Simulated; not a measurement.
The multiplicity was assumed; other spin states weren't computed.

Species: Mg2O2 cluster started as a rhombus (charge 0, multiplicity 1).

The numbers are results of B3LYP-D3(BJ)/def2-SVP, not measurements. No frequencies were computed at this level.

Input:
```yaml
crystal:
  periodic: [false, false, false]
  atoms:
    - { symbol: Mg, position_ang: [1.274488, 0.003852, 0.005487] }
    - { symbol: O, position_ang: [-0.004251, 1.342106, 0.00142] }
    - { symbol: Mg, position_ang: [-1.274551, -0.00366, -0.006805] }
    - { symbol: O, position_ang: [0.004213, -1.342298, -0.000102] }
basis:
  gaussian: { orbitals: def2-svp }
hamiltonian:
  xc: b3lyp
  dispersion: d3bj
relax:
  max_steps: 150
```

Output:

```
Functional definition: B3LYP
584 factors; integrals over basis functions are off by at most 2.0e-4 eV
mean field evaluation 1: about -14957.1957 eV, gradient 9.9e1 eV
mean field evaluation 2: about -14668.1890 eV, gradient 2.5e2 eV
mean field evaluation 4: about -14977.3609 eV, gradient 2.0e0 eV
mean field evaluation 8: about -14977.4849 eV, gradient 3.4e-1 eV
mean field evaluation 16: about -14977.4856 eV, gradient 8.0e-6 eV
mean field -14977.48555849 eV, -550.4124421702 hartree, gradient 1.0e-5 eV, S^2 0.000000; 0 other end points of the search recorded, 0 dependent functions left out
reference -14977.48578456 eV, -550.4124504780 hartree; 20, 20 occupied and 44, 44 virtual orbitals, 584 factors
relax step   1: F+E_penalty+E_count = -14977.63904469 eV  Δ(F+E_penalty+E_count) = +0.000e0 eV  max|allowed force component| = 1.456e0 eV/Å  Δτ_max = 0.0000 Å  (28 SCF iters, accepted)
these checks for a lower state are left out or cut short: starts, cluster_reference, orbital_swaps, neighbouring_geometries, increment
584 factors; integrals over basis functions are off by at most 2.1e-4 eV
mean field -14977.63675766 eV, -550.4179986373 hartree, gradient 1.0e-5 eV, S^2 0.000000; 0 other end points of the search recorded, 0 dependent functions left out
reference -14977.63698690 eV, -550.4180070615 hartree; 20, 20 occupied and 44, 44 virtual orbitals, 584 factors
relax step   2: F+E_penalty+E_count = -14977.78981264 eV  Δ(F+E_penalty+E_count) = -1.508e-1 eV  max|allowed force component| = 4.119e-1 eV/Å  Δτ_max = 0.0866 Å  (31 SCF iters, accepted)
these checks for a lower state are left out or cut short: starts, cluster_reference, orbital_swaps, neighbouring_geometries, increment
584 factors; integrals over basis functions are off by at most 2.1e-4 eV
mean field -14977.64205522 eV, -550.4181933189 hartree, gradient 1.9e-5 eV, S^2 0.000000; 0 other end points of the search recorded, 0 dependent functions left out
reference -14977.64228436 eV, -550.4182017398 hartree; 20, 20 occupied and 44, 44 virtual orbitals, 584 factors
relax step   3: F+E_penalty+E_count = -14977.79506210 eV  Δ(F+E_penalty+E_count) = -5.249e-3 eV  max|allowed force component| = 1.592e-1 eV/Å  Δτ_max = 0.0100 Å  (32 SCF iters, accepted)
these checks for a lower state are left out or cut short: starts, cluster_reference, orbital_swaps, neighbouring_geometries, increment
584 factors; integrals over basis functions are off by at most 2.1e-4 eV
mean field evaluation 32: about -14977.5300 eV, gradient 7.7e-1 eV
mean field -14977.64331102 eV, -550.4182394687 hartree, gradient 1.3e-5 eV, S^2 0.000000; 0 other end points of the search recorded, 0 dependent functions left out
reference -14977.64354016 eV, -550.4182478893 hartree; 20, 20 occupied and 44, 44 virtual orbitals, 584 factors
relax step   4: F+E_penalty+E_count = -14977.79624951 eV  Δ(F+E_penalty+E_count) = -1.187e-3 eV  max|allowed force component| = 9.650e-3 eV/Å  Δτ_max = 0.0051 Å  (33 SCF iters, accepted)
584 factors; integrals over basis functions are off by at most 2.1e-4 eV
mean field -14977.64331102 eV, -550.4182394687 hartree, gradient 1.3e-5 eV, S^2 0.000000; 1 other end points of the search recorded, 0 dependent functions left out
reference -14977.64354016 eV, -550.4182478893 hartree; 20, 20 occupied and 44, 44 virtual orbitals, 584 factors
Total energy: -14977.79647865 eV, -550.4238682751 hartree
Atom 0 at     1.220323     0.003738     0.005837 Å, force     0.001578     0.000074     0.000273 eV/Å
Atom 1 at    -0.004414     1.430397     0.000859 Å, force    -0.000010     0.009520    -0.000260 eV/Å
Atom 2 at    -1.220372    -0.003742    -0.005933 Å, force    -0.001610     0.000057     0.000258 eV/Å
Atom 3 at     0.004362    -1.430392    -0.000764 Å, force     0.000043    -0.009650    -0.000271 eV/Å
Dipole moment:     0.000003    -0.000006    -0.000157 e Å
```

Cost: around 9 core-seconds (rough).
